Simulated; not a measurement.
Nudged elastic band run: C2H7FOSi

Input:

```yaml
crystal:
  periodic: [false, false, false]
  atoms:
    - { symbol: Si, position_ang: [0.136024, -0.324191, -0.327222] }
    - { symbol: F, position_ang: [1.312291, -0.412327, -1.488662] }
    - { symbol: O, position_ang: [-0.730469, -1.763453, -0.395987] }
    - { symbol: H, position_ang: [-0.426994, -2.391297, -1.07298] }
    - { symbol: C, position_ang: [0.963699, -0.153146, 1.343756] }
    - { symbol: C, position_ang: [-0.983684, 1.122218, -0.728545] }
    - { symbol: H, position_ang: [1.523622, 0.801567, 1.417743] }
    - { symbol: H, position_ang: [1.671066, -0.987445, 1.5259] }
    - { symbol: H, position_ang: [0.203466, -0.168708, 2.152037] }
    - { symbol: H, position_ang: [-1.452792, 0.99924, -1.725905] }
    - { symbol: H, position_ang: [-1.796759, 1.200011, 0.022979] }
    - { symbol: H, position_ang: [-0.419567, 2.077532, -0.723113] }
basis:
  gaussian: { orbitals: def2-SVP }
hamiltonian:
  xc: revpbe
  dispersion: d4
neb:
  order_check: false
  images: 7
  f_tol: 0.03
  max_iterations: 60
  final_atoms:
    - { symbol: Si, position_ang: [0.2255574, -0.33281458, -0.30965739] }
    - { symbol: F, position_ang: [1.41922245, -0.28858945, -1.45414257] }
    - { symbol: O, position_ang: [-0.48965726, -1.8527211, -0.33922463] }
    - { symbol: H, position_ang: [-0.9605714, -2.07110253, -1.16211723] }
    - { symbol: C, position_ang: [1.00201843, -0.1446604, 1.3781723] }
    - { symbol: C, position_ang: [-0.9824472, 1.03315968, -0.75723043] }
    - { symbol: H, position_ang: [1.56004437, 0.81075102, 1.45170118] }
    - { symbol: H, position_ang: [1.708369, -0.9755746, 1.5778447] }
    - { symbol: H, position_ang: [0.22654609, -0.15520201, 2.17099678] }
    - { symbol: H, position_ang: [-1.39735777, 0.89092493, -1.77672771] }
    - { symbol: H, position_ang: [-1.83053255, 1.06282079, -0.04267925] }
    - { symbol: H, position_ang: [-0.48128858, 2.02300924, -0.73693476] }
  initial_path:
    images:
      - { positions_ang: [[0.136024, -0.324191, -0.327222], [1.312291, -0.412327, -1.488662], [-0.730469, -1.763453, -0.395987], [-0.426994, -2.391297, -1.07298], [0.963699, -0.153146, 1.343756], [-0.983684, 1.122218, -0.728545], [1.523622, 0.801567, 1.417743], [1.671066, -0.987445, 1.5259], [0.203466, -0.168708, 2.152037], [-1.452792, 0.99924, -1.725905], [-1.796759, 1.200011, 0.022979], [-0.419567, 2.077532, -0.723113]] }
      - { positions_ang: [[0.0557453, -0.35424111, -0.27080715], [1.2723816, -0.51396128, -1.50217894], [-0.70085473, -1.79015752, -0.44758656], [-0.22939268, -2.22361369, -1.15725232], [0.94096074, -0.16125418, 1.368438], [-1.00725079, 1.12153356, -0.71550446], [1.54529678, 0.75024529, 1.38618128], [1.60358917, -1.01505197, 1.56980652], [0.21802328, -0.10240747, 2.18774632], [-1.55233396, 0.96775622, -1.64396868], [-1.73461746, 1.31040077, 0.05514591], [-0.41164425, 2.0107524, -0.83001893]] }
      - { positions_ang: [[-0.0245334, -0.38429123, -0.2143923], [1.23247219, -0.61559556, -1.51569588], [-0.67124046, -1.81686205, -0.49918611], [-0.03179136, -2.05593039, -1.24152464], [0.91822248, -0.16936236, 1.39312], [-1.03081758, 1.12084913, -0.70246392], [1.56697156, 0.69892358, 1.35461956], [1.53611235, -1.04265894, 1.61371304], [0.23258057, -0.03610694, 2.22345564], [-1.65187592, 0.93627244, -1.56203236], [-1.67247592, 1.42079053, 0.08731282], [-0.4037215, 1.94397279, -0.93692486]] }
      - { positions_ang: [[-0.1048121, -0.41434134, -0.15797745], [1.19256279, -0.71722985, -1.52921281], [-0.64162619, -1.84356657, -0.55078567], [0.16580996, -1.88824708, -1.32579696], [0.89548422, -0.17747054, 1.41780201], [-1.05438437, 1.12016469, -0.68942339], [1.58864633, 0.64760187, 1.32305784], [1.46863552, -1.07026591, 1.65761956], [0.24713785, 0.03019359, 2.25916496], [-1.75141788, 0.90478866, -1.48009604], [-1.61033438, 1.5311803, 0.11947973], [-0.39579875, 1.87719319, -1.04383079]] }
      - { positions_ang: [[-0.1850908, -0.44439146, -0.1015626], [1.15265338, -0.81886413, -1.54272975], [-0.61201191, -1.8702711, -0.60238523], [0.36341128, -1.72056378, -1.41006928], [0.87274596, -0.18557872, 1.44248401], [-1.07795115, 1.11948025, -0.67638285], [1.61032111, 0.59628016, 1.29149612], [1.40115869, -1.09787288, 1.70152608], [0.26169513, 0.09649413, 2.29487428], [-1.85095985, 0.87330487, -1.39815971], [-1.54819284, 1.64157007, 0.15164664], [-0.387876, 1.81041359, -1.15073672]] }
      - { positions_ang: [[-0.08242875, -0.41649724, -0.15358629], [1.21929565, -0.68629546, -1.52058296], [-0.58142325, -1.8658836, -0.53659508], [0.03241561, -1.80819847, -1.34808126], [0.90506408, -0.17534914, 1.42640608], [-1.05407517, 1.09790011, -0.69659474], [1.59775193, 0.64989787, 1.33154739], [1.47796127, -1.06729831, 1.67060573], [0.25290787, 0.03357009, 2.26390491], [-1.73755933, 0.87770989, -1.49280171], [-1.61877776, 1.49688275, 0.10306517], [-0.41122914, 1.8635625, -1.04728623]] }
      - { positions_ang: [[0.0202333, -0.38860302, -0.20560999], [1.28593792, -0.55372679, -1.49843616], [-0.55083459, -1.8614961, -0.47080493], [-0.29858006, -1.89583315, -1.28609325], [0.9373822, -0.16511956, 1.41032816], [-1.03019918, 1.07631997, -0.71680664], [1.58518274, 0.70351559, 1.37159865], [1.55476385, -1.03672374, 1.63968539], [0.24412061, -0.02935394, 2.23293553], [-1.62415881, 0.8821149, -1.58744371], [-1.68936269, 1.35219543, 0.0544837], [-0.43458229, 1.91671141, -0.94383574]] }
      - { positions_ang: [[0.12289535, -0.3607088, -0.25763369], [1.35258019, -0.42115812, -1.47628937], [-0.52024592, -1.8571086, -0.40501478], [-0.62957573, -1.98346784, -1.22410524], [0.96970031, -0.15488998, 1.39425023], [-1.00632319, 1.05473982, -0.73701854], [1.57261356, 0.75713331, 1.41164992], [1.63156642, -1.00614917, 1.60876504], [0.23533335, -0.09227797, 2.20196616], [-1.51075829, 0.88651991, -1.68208571], [-1.75994762, 1.20750811, 0.00590223], [-0.45793543, 1.96986032, -0.84038525]] }
      - { positions_ang: [[0.2255574, -0.33281458, -0.30965739], [1.41922245, -0.28858945, -1.45414257], [-0.48965726, -1.8527211, -0.33922463], [-0.9605714, -2.07110253, -1.16211723], [1.00201843, -0.1446604, 1.3781723], [-0.9824472, 1.03315968, -0.75723043], [1.56004437, 0.81075102, 1.45170118], [1.708369, -0.9755746, 1.5778447], [0.22654609, -0.15520201, 2.17099678], [-1.39735777, 0.89092493, -1.77672771], [-1.83053255, 1.06282079, -0.04267925], [-0.48128858, 2.02300924, -0.73693476]] }
```

Run as:

```bash
$ dft run input.yaml --threads 2 --pin off --max-ram 3072MiB --backend cpu --events-out ev --progress --plain --runs-dir out
```

Output, in part (warnings, iteration lines, the closing report on the highest movable image, with atoms numbered from 0):

```
NEB end point (image 0): max|allowed force component| = 2.810e-2 eV/Å (the criterion of neb.relax_end_points is 1.000e-2)
NEB end point (image 8): max|allowed force component| = 1.868e-3 eV/Å (the criterion of neb.relax_end_points is 1.000e-2)
NEB iter   1: max|band force component| = 1.138e1 eV/Å  barrier→ = 2.3042 eV  barrier← = 2.3442 eV  Δτ_max = 0.1546 Å  (249 SCF iters)
NEB iter   2: max|band force component| = 2.130e0 eV/Å  barrier→ = 2.0632 eV  barrier← = 2.1033 eV  Δτ_max = 0.2000 Å  (202 SCF iters)
NEB iter   3: max|band force component| = 4.071e0 eV/Å  barrier→ = 1.3803 eV  barrier← = 1.4203 eV  Δτ_max = 0.0999 Å  (222 SCF iters)
NEB iter   4: max|band force component| = 2.052e0 eV/Å  barrier→ = 0.9496 eV  barrier← = 0.9896 eV  Δτ_max = 0.2000 Å  (203 SCF iters)
NEB iter   5: max|band force component| = 3.127e0 eV/Å  barrier→ = 0.5741 eV  barrier← = 0.6141 eV  Δτ_max = 0.1004 Å  (202 SCF iters)
NEB iter   6: max|band force component| = 1.039e0 eV/Å  barrier→ = 0.2873 eV  barrier← = 0.3273 eV  Δτ_max = 0.2000 Å  (200 SCF iters)
NEB iter   7: max|band force component| = 5.681e-1 eV/Å  barrier→ = 0.0977 eV  barrier← = 0.1377 eV  Δτ_max = 0.2000 Å  (197 SCF iters)
NEB iter   8: max|band force component| = 6.805e-1 eV/Å  barrier→ = 0.0308 eV  barrier← = 0.0708 eV  Δτ_max = 0.0984 Å  (195 SCF iters)
NEB iter   9: max|band force component| = 2.523e-1 eV/Å  barrier→ = 0.0123 eV  barrier← = 0.0524 eV  CI = image 4  Δτ_max = 0.0693 Å  (198 SCF iters)
NEB iter  10: max|band force component| = 9.372e-2 eV/Å  barrier→ = 0.0006 eV  barrier← = 0.0406 eV  CI = image 4  Δτ_max = 0.1762 Å  (204 SCF iters)
NEB iter  11: max|band force component| = 1.998e-1 eV/Å  barrier→ = -0.0027 eV  barrier← = 0.0373 eV  CI = image 1  Δτ_max = 0.0899 Å  (200 SCF iters)
NEB iter  12: max|band force component| = 7.848e-2 eV/Å  barrier→ = -0.0009 eV  barrier← = 0.0391 eV  CI = image 1  Δτ_max = 0.0402 Å  (201 SCF iters)
NEB iter  13: max|band force component| = 5.755e-2 eV/Å  barrier→ = -0.0004 eV  barrier← = 0.0396 eV  CI = image 1  Δτ_max = 0.0232 Å  (198 SCF iters)
NEB iter  14: max|band force component| = 1.882e-2 eV/Å  barrier→ = -0.0003 eV  barrier← = 0.0397 eV  CI = image 1  Δτ_max = 0.0000 Å  (412 SCF iters)
Total energy: -14822.26742104 eV, -544.7082808294 hartree
Atom 0 at     0.134383    -0.325633    -0.325959 Å, force    -0.006279     0.001164     0.011862 eV/Å
Atom 1 at     1.308059    -0.419954    -1.489686 Å, force    -0.000820     0.004189     0.000574 eV/Å
Atom 2 at    -0.733917    -1.765067    -0.390011 Å, force     0.002952    -0.001902    -0.000724 eV/Å
Atom 3 at    -0.433622    -2.391497    -1.070017 Å, force    -0.004201    -0.001617     0.000116 eV/Å
Atom 4 at     0.965866    -0.150940     1.342411 Å, force     0.001184    -0.000795    -0.004002 eV/Å
Atom 5 at    -0.983620     1.121425    -0.728116 Å, force    -0.001489    -0.002991    -0.004446 eV/Å
Atom 6 at     1.523354     0.805658     1.411825 Å, force     0.002356    -0.000197     0.001649 eV/Å
Atom 7 at     1.676851    -0.982668     1.522069 Å, force     0.001387     0.000919     0.001709 eV/Å
Atom 8 at     0.210315    -0.166988     2.155043 Å, force     0.000319    -0.000202    -0.004020 eV/Å
Atom 9 at    -1.430492     1.011195    -1.736950 Å, force     0.001558     0.004076    -0.001173 eV/Å
Atom 10 at    -1.813088     1.185584     0.006344 Å, force     0.002467    -0.003703    -0.001531 eV/Å
Atom 11 at    -0.424186     2.078885    -0.696952 Å, force     0.000567     0.001060    -0.000014 eV/Å
Dipole moment:    -0.055237     0.042203     0.073786 e Å
```

The run converged. The highest image is an end point: on this band no image between the ends rises above it.

Final band:

| image | path coordinate (Å) | energy (eV) |
| --- | --- | --- |
| 0 | 0.00 | 0.000 |
| 1 | 0.05 | 0.000 |
| 2 | 0.17 | -0.003 |
| 3 | 0.28 | -0.010 |
| 4 | 0.40 | -0.019 |
| 5 | 0.51 | -0.027 |
| 6 | 0.63 | -0.034 |
| 7 | 0.74 | -0.039 |
| 8 | 0.86 | -0.040 |

Time of the run: 3.1 min on 2 threads of Arm Neoverse V2, with other jobs on the host, peak memory 0.16 GiB.
